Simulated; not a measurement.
A short molecular-dynamics run on CH₈BNSSi.

```yaml
crystal:
  periodic: [false, false, false]
  atoms:
    - {symbol: B, position_ang: [-0.969649, 1.092727, 1.407778]}
    - {symbol: C, position_ang: [-0.579316, 1.821963, 0.092650]}
    - {symbol: S, position_ang: [0.874327, 0.763537, 0.543805]}
    - {symbol: Si, position_ang: [0.239986, -1.149569, -0.288201]}
    - {symbol: N, position_ang: [1.360639, -1.860014, -1.358204]}
    - {symbol: H, position_ang: [-0.817591, 1.627993, 2.465718]}
    - {symbol: H, position_ang: [-1.621924, 0.084633, 1.331326]}
    - {symbol: H, position_ang: [-0.988756, 1.528820, -0.870094]}
    - {symbol: H, position_ang: [-0.245402, 2.855955, 0.110273]}
    - {symbol: H, position_ang: [-1.016172, -0.834222, -1.004582]}
    - {symbol: H, position_ang: [0.085805, -2.085310, 0.845450]}
    - {symbol: H, position_ang: [1.586891, -1.446656, -2.247855]}
    - {symbol: H, position_ang: [2.111562, -2.434558, -1.013363]}
basis:
  gaussian: {orbitals: "6-31G*"}
hamiltonian: {xc: {name: revPBE}}
md: {timestep: 2 fs, n_steps: 50, ensemble: nvt_langevin, temperature: 300, initial_velocities: maxwell_boltzmann, friction: 0.01, seed: 336}
```

```sh
$ dft run in.yaml --threads 4 --pin off --events-out ev --progress --plain --max-ram 10444MiB
```

| step | time (fs) | potential energy (eV) | kinetic (eV) | T (K) | conserved (eV) |
| --- | --- | --- | --- | --- | --- |
| 0 | 0.0 | -22041.7402 | 0.4653 | 277 | – |
| 1 | 2.0 | -22041.6417 | 0.3968 | 236 | – |
| 2 | 4.0 | -22041.5371 | 0.2870 | 171 | – |
| 3 | 6.0 | -22041.5151 | 0.2721 | 162 | – |
| 4 | 8.0 | -22041.5387 | 0.2824 | 168 | – |
| 5 | 10.0 | -22041.4443 | 0.2392 | 142 | – |
| 6 | 12.0 | -22041.5413 | 0.3176 | 189 | – |
| 7 | 14.0 | -22041.5015 | 0.2643 | 157 | – |
| 8 | 16.0 | -22041.5061 | 0.2473 | 147 | – |
| 9 | 18.0 | -22041.5038 | 0.2551 | 152 | – |
| 10 | 20.0 | -22041.6688 | 0.3925 | 234 | – |
| 11 | 22.0 | -22041.6288 | 0.3447 | 205 | – |
| 12 | 24.0 | -22041.5823 | 0.2838 | 169 | – |
| 13 | 26.0 | -22041.6078 | 0.2840 | 169 | – |
| 14 | 28.0 | -22041.5377 | 0.2556 | 152 | – |
| 15 | 30.0 | -22041.5529 | 0.2618 | 156 | – |
| 16 | 32.0 | -22041.6065 | 0.3318 | 197 | – |
| 17 | 34.0 | -22041.6073 | 0.3672 | 219 | – |
| 18 | 36.0 | -22041.5174 | 0.3260 | 194 | – |
| 19 | 38.0 | -22041.5998 | 0.3478 | 207 | – |
| 20 | 40.0 | -22041.4964 | 0.2919 | 174 | – |
| 21 | 42.0 | -22041.5517 | 0.3424 | 204 | – |
| 22 | 44.0 | -22041.4731 | 0.3697 | 220 | – |
| 23 | 46.0 | -22041.5721 | 0.3781 | 225 | – |
| 24 | 48.0 | -22041.4258 | 0.2967 | 177 | – |
| 25 | 50.0 | -22041.4561 | 0.3459 | 206 | – |
| 26 | 52.0 | -22041.4924 | 0.3694 | 220 | – |
| 27 | 54.0 | -22041.3448 | 0.2908 | 173 | – |
| 28 | 56.0 | -22041.3893 | 0.3018 | 180 | – |
| 29 | 58.0 | -22041.4981 | 0.3820 | 227 | – |
| 30 | 60.0 | -22041.4655 | 0.3753 | 223 | – |
| 31 | 62.0 | -22041.3972 | 0.3173 | 189 | – |
| 32 | 64.0 | -22041.5098 | 0.3465 | 206 | – |
| 33 | 66.0 | -22041.4244 | 0.2705 | 161 | – |
| 34 | 68.0 | -22041.4926 | 0.3424 | 204 | – |
| 35 | 70.0 | -22041.5401 | 0.4006 | 238 | – |
| 36 | 72.0 | -22041.6144 | 0.4210 | 251 | – |
| 37 | 74.0 | -22041.5856 | 0.4058 | 241 | – |
| 38 | 76.0 | -22041.5808 | 0.3637 | 216 | – |
| 39 | 78.0 | -22041.6001 | 0.3913 | 233 | – |
| 40 | 80.0 | -22041.4959 | 0.3465 | 206 | – |
| 41 | 82.0 | -22041.5809 | 0.4649 | 277 | – |
| 42 | 84.0 | -22041.5539 | 0.4572 | 272 | – |
| 43 | 86.0 | -22041.4817 | 0.3626 | 216 | – |
| 44 | 88.0 | -22041.4474 | 0.3649 | 217 | – |
| 45 | 90.0 | -22041.4884 | 0.3629 | 216 | – |
| 46 | 92.0 | -22041.3994 | 0.2742 | 163 | – |
| 47 | 94.0 | -22041.4867 | 0.3490 | 208 | – |
| 48 | 96.0 | -22041.4839 | 0.3828 | 228 | – |
| 49 | 98.0 | -22041.4618 | 0.3659 | 218 | – |
| 50 | 100.0 | -22041.5593 | 0.4710 | 280 | – |

Velocities are drawn at the set temperature; a run this short doesn't reach equilibrium.

Frames (Å, forces in eV/Å):

```xyz
13
time=0.0 fs
B    -0.970    1.093    1.408   -0.158   -0.012    0.267
C    -0.579    1.822    0.093   -0.265    0.262   -0.112
S     0.874    0.764    0.544    0.734    0.051    0.261
Si    0.240   -1.150   -0.288   -0.343    0.041    0.257
N     1.361   -1.860   -1.358   -0.027   -0.365   -0.247
H    -0.818    1.628    2.466    0.000    0.104    0.248
H    -1.622    0.085    1.331   -0.177   -0.187    0.024
H    -0.989    1.529   -0.870   -0.181   -0.026   -0.391
H    -0.245    2.856    0.110    0.076    0.415   -0.019
H    -1.016   -0.834   -1.005   -0.231    0.018   -0.158
H     0.086   -2.085    0.845   -0.016   -0.208    0.198
H     1.587   -1.447   -2.248    0.140    0.231   -0.519
H     2.112   -2.435   -1.013    0.446   -0.322    0.191
13
time=8.0 fs
B    -0.966    1.095    1.469   -0.043    0.530   -1.602
C    -0.577    1.775    0.047   -0.649    0.416    1.904
S     0.864    0.799    0.532    0.730   -0.908    0.270
Si    0.244   -1.163   -0.278   -0.522   -0.093    0.286
N     1.370   -1.882   -1.366   -0.412   -0.027   -0.112
H    -0.867    1.701    2.476    0.202    0.231    0.535
H    -1.687    0.154    1.343   -0.100   -0.574    0.242
H    -1.060    1.470   -0.859   -0.257   -0.078   -0.863
H    -0.251    2.803    0.125   -0.063    0.712   -0.432
H    -1.140   -0.898   -0.857    0.512   -0.137    0.012
H     0.236   -2.142    0.869   -0.040    0.202   -0.129
H     1.641   -1.553   -2.293    0.120   -0.032    0.216
H     2.069   -2.411   -0.860    0.522   -0.242   -0.327
13
time=16.0 fs
B    -0.982    1.109    1.475   -0.594    0.619    0.050
C    -0.619    1.769    0.053   -0.902    1.015   -0.247
S     0.864    0.825    0.525    0.453   -0.919    0.194
Si    0.241   -1.181   -0.251    1.113   -0.483    0.281
N     1.370   -1.923   -1.362    0.011    0.118   -0.597
H    -0.859    1.794    2.537    0.000   -0.769   -1.038
H    -1.729    0.093    1.443    0.773    0.617    0.129
H    -1.044    1.484   -0.927   -0.087   -0.476    0.289
H    -0.346    2.834   -0.086    0.065   -0.106    0.563
H    -1.125   -1.002   -0.770   -0.243    0.071   -0.324
H     0.347   -2.181    0.865   -0.174    0.259    0.099
H     1.699   -1.609   -2.280   -0.550    0.374    0.036
H     2.163   -2.410   -0.965    0.134   -0.321    0.565
13
time=24.0 fs
B    -1.011    1.144    1.444    0.357    0.423   -0.491
C    -0.681    1.804    0.048   -0.315   -0.164   -0.885
S     0.861    0.839    0.525    0.093   -0.577    0.001
Si    0.253   -1.196   -0.226    0.839   -0.282   -0.431
N     1.377   -1.965   -1.368   -1.361    1.255   -0.813
H    -0.865    1.781    2.408    0.281    0.738    0.878
H    -1.550    0.110    1.654   -0.439   -0.642   -0.452
H    -1.075    1.331   -0.907    0.231    0.904    0.759
H    -0.354    2.882   -0.039   -0.549   -0.905   -0.025
H    -1.123   -1.080   -0.836    0.286    0.101    0.075
H     0.348   -2.105    0.941   -0.146   -0.073    0.264
H     1.535   -1.504   -2.297    0.049   -0.583    0.976
H     2.205   -2.393   -0.993    0.674   -0.197    0.144
13
time=32.0 fs
B    -1.023    1.187    1.413    0.124   -0.557    1.661
C    -0.732    1.802    0.046    0.118    0.162   -1.390
S     0.858    0.850    0.519   -0.164   -0.349   -0.416
Si    0.283   -1.211   -0.219    0.695   -0.395    0.751
N     1.363   -1.995   -1.365   -0.824    1.395   -1.674
H    -0.830    1.889    2.394   -0.122   -0.203   -0.150
H    -1.482    0.061    1.613   -0.212    0.474   -0.312
H    -1.161    1.412   -0.913    0.324    0.379    0.501
H    -0.407    2.860    0.006   -0.319   -0.214   -0.193
H    -1.032   -1.138   -0.891   -0.238    0.226   -0.086
H     0.268   -2.052    1.053    0.030    0.200   -0.488
H     1.414   -1.481   -2.311    0.076   -1.052    1.599
H     2.279   -2.324   -1.096    0.511   -0.068    0.197
13
time=40.0 fs
B    -1.032    1.216    1.430   -0.153   -0.330    0.343
C    -0.765    1.793    0.012    0.554    0.091    0.842
S     0.874    0.871    0.496   -0.731   -0.167   -0.411
Si    0.319   -1.221   -0.206   -0.739    0.879   -0.491
N     1.333   -2.011   -1.361    0.180    0.792   -2.483
H    -0.856    1.967    2.413   -0.208   -0.747   -0.576
H    -1.613    0.126    1.424    0.167    0.405    0.480
H    -1.190    1.511   -0.927   -0.342   -0.865   -0.815
H    -0.557    2.841   -0.024    0.595    1.113   -0.051
H    -0.997   -1.103   -0.935    0.168    0.180    0.183
H     0.174   -2.066    0.972    0.184   -0.367    0.614
H     1.357   -1.604   -2.366   -0.335   -0.694    1.937
H     2.296   -2.216   -1.148    0.662   -0.291    0.427
13
time=48.0 fs
B    -1.046    1.223    1.442    0.025   -0.303   -2.239
C    -0.760    1.816   -0.023    0.398   -0.463    1.692
S     0.872    0.898    0.473   -0.412   -0.211    0.126
Si    0.347   -1.209   -0.191   -0.530    0.201    0.404
N     1.314   -2.025   -1.388   -0.409    0.717   -1.388
H    -0.940    1.781    2.430    0.474    1.224    1.323
H    -1.691    0.243    1.508   -0.294   -1.040   -0.093
H    -1.133    1.341   -0.922   -0.349    0.056   -0.414
H    -0.562    2.887   -0.074    0.283    0.222   -0.406
H    -0.924   -0.912   -0.885   -0.394   -0.158   -0.036
H     0.225   -2.139    1.029    0.224    0.563   -0.506
H     1.233   -1.680   -2.408    0.451   -0.574    1.996
H     2.272   -2.157   -1.076    0.531   -0.234   -0.458
13
time=56.0 fs
B    -1.077    1.225    1.404    0.025   -0.008    2.055
C    -0.720    1.827    0.000   -0.658   -0.178   -1.418
S     0.852    0.925    0.454    0.300   -0.635    0.288
Si    0.361   -1.189   -0.192   -0.262    1.093   -1.004
N     1.307   -2.030   -1.399    0.855    0.381   -1.157
H    -0.834    1.758    2.547   -0.195   -0.201   -1.442
H    -1.760    0.169    1.568    0.650    0.743   -0.637
H    -1.186    1.249   -0.861    0.328    0.830    0.560
H    -0.472    2.885   -0.318   -0.280   -0.884    0.636
H    -0.949   -0.850   -0.838   -0.040   -0.442    0.048
H     0.355   -2.029    0.988    0.034   -0.410    0.746
H     1.235   -1.725   -2.407   -0.153   -0.193    1.199
H     2.323   -2.171   -1.228   -0.604   -0.097    0.127
13
time=64.0 fs
B    -1.094    1.254    1.415    0.771    0.210   -0.495
C    -0.714    1.808   -0.006   -1.126    0.741   -1.586
S     0.839    0.956    0.446    0.360   -1.153   -0.134
Si    0.355   -1.157   -0.199    0.668   -0.526    0.500
N     1.313   -2.010   -1.417    0.408    0.236    0.222
H    -0.716    1.873    2.357   -0.396    0.040    0.601
H    -1.701    0.204    1.368   -0.039    0.114    0.428
H    -1.282    1.299   -0.836    0.640    0.334    0.311
H    -0.447    2.849   -0.347   -0.355   -0.615    0.677
H    -1.001   -1.047   -0.816   -0.035   -0.031    0.078
H     0.475   -1.985    1.101   -0.106    0.425   -0.702
H     1.148   -1.690   -2.378    0.108   -0.064    0.011
H     2.321   -2.258   -1.302   -0.900    0.288    0.087
13
time=72.0 fs
B    -1.061    1.306    1.410    0.130   -0.174   -1.621
C    -0.756    1.815   -0.068    0.290    0.532    1.547
S     0.825    0.958    0.446   -0.106   -0.581   -0.210
Si    0.364   -1.138   -0.202    0.344   -0.397   -0.373
N     1.302   -1.970   -1.439    0.336   -0.066    1.585
H    -0.835    1.972    2.349    0.027    0.391    0.669
H    -1.716    0.315    1.368   -0.185   -0.570    0.555
H    -1.219    1.374   -0.922   -0.432   -0.455   -0.893
H    -0.502    2.856   -0.193    0.125    0.697   -0.349
H    -1.007   -1.218   -0.769   -0.238    0.339    0.061
H     0.529   -1.906    1.052    0.104   -0.183    0.205
H     1.142   -1.753   -2.401   -0.003    0.220   -0.978
H     2.261   -2.298   -1.252   -0.392    0.247   -0.198
13
time=80.0 fs
B    -1.023    1.343    1.364   -1.350   -0.557    1.270
C    -0.816    1.855   -0.113    0.786   -0.320    1.780
S     0.805    0.956    0.453   -0.228    0.156   -0.203
Si    0.385   -1.131   -0.205   -0.552   -0.120    0.178
N     1.281   -1.928   -1.451    0.949   -0.514    1.925
H    -0.960    2.101    2.382    0.349   -0.484   -1.155
H    -1.721    0.307    1.642    0.852    0.738   -0.582
H    -1.188    1.456   -1.023   -0.592   -0.693   -1.006
H    -0.537    2.881   -0.190    0.298    1.180   -0.340
H    -1.032   -1.124   -0.692    0.026    0.094    0.108
H     0.630   -1.898    1.058    0.034   -0.031   -0.132
H     1.219   -1.779   -2.417   -0.467    0.562   -1.937
H     2.236   -2.233   -1.236   -0.106   -0.008    0.093
13
time=88.0 fs
B    -1.033    1.370    1.334    0.338    1.259   -0.077
C    -0.853    1.917   -0.131    0.313   -0.910   -0.893
S     0.775    0.943    0.466    0.239    1.022   -0.406
Si    0.397   -1.112   -0.208   -0.470   -0.367    0.864
N     1.286   -1.897   -1.467   -0.136   -0.406    2.621
H    -0.915    2.232    2.161    0.252    0.028    0.347
H    -1.464    0.352    1.692   -0.892   -0.967   -0.036
H    -1.243    1.455   -1.082    0.258    0.147    0.748
H    -0.527    2.957   -0.332   -0.106   -0.254    0.269
H    -1.043   -0.988   -0.581   -0.045   -0.316   -0.069
H     0.747   -1.926    1.043   -0.228    0.282   -0.479
H     1.180   -1.629   -2.393    0.038    0.658   -2.487
H     2.228   -2.136   -1.178    0.440   -0.177   -0.402
13
time=96.0 fs
B    -1.045    1.451    1.316    0.001   -0.366   -0.091
C    -0.853    1.927   -0.164    0.106   -0.559   -0.867
S     0.738    0.947    0.481    0.527    1.195   -0.630
Si    0.395   -1.094   -0.197   -0.507   -0.101    0.027
N     1.290   -1.875   -1.460    0.061   -0.119    0.566
H    -0.779    2.295    2.112   -0.113    0.066    0.658
H    -1.518    0.361    1.562   -0.507    0.398    0.153
H    -1.300    1.353   -1.036    0.476    0.686    0.699
H    -0.566    2.990   -0.400   -0.108   -0.923    0.088
H    -1.054   -1.029   -0.569    0.046   -0.286   -0.061
H     0.783   -1.886    0.971   -0.055   -0.305    0.587
H     1.235   -1.483   -2.366   -0.467    0.599   -1.648
H     2.278   -2.035   -1.320    0.541   -0.285    0.519
13
time=100.0 fs
B    -1.047    1.491    1.314    0.258    0.384   -0.433
C    -0.852    1.912   -0.186    0.376   -0.866    0.873
S     0.722    0.958    0.489    0.376    0.865   -0.661
Si    0.388   -1.087   -0.189   -0.330   -0.350   -0.183
N     1.302   -1.858   -1.462    0.315    0.882   -1.686
H    -0.753    2.268    2.170   -0.167    0.189    0.361
H    -1.622    0.497    1.469   -0.905   -0.924    0.600
H    -1.299    1.331   -0.998   -0.019    0.191   -0.203
H    -0.577    2.934   -0.378    0.323    0.601   -0.586
H    -1.064   -1.099   -0.596    0.224   -0.124    0.062
H     0.785   -1.874    0.988   -0.080   -0.256    0.459
H     1.220   -1.424   -2.425   -0.121   -0.569    1.067
H     2.309   -2.032   -1.339   -0.251   -0.022    0.329
```

It took 43 s on 4 threads of an Intel Xeon Platinum 8488C on a shared host, with 0.17 GiB of host memory at the peak.
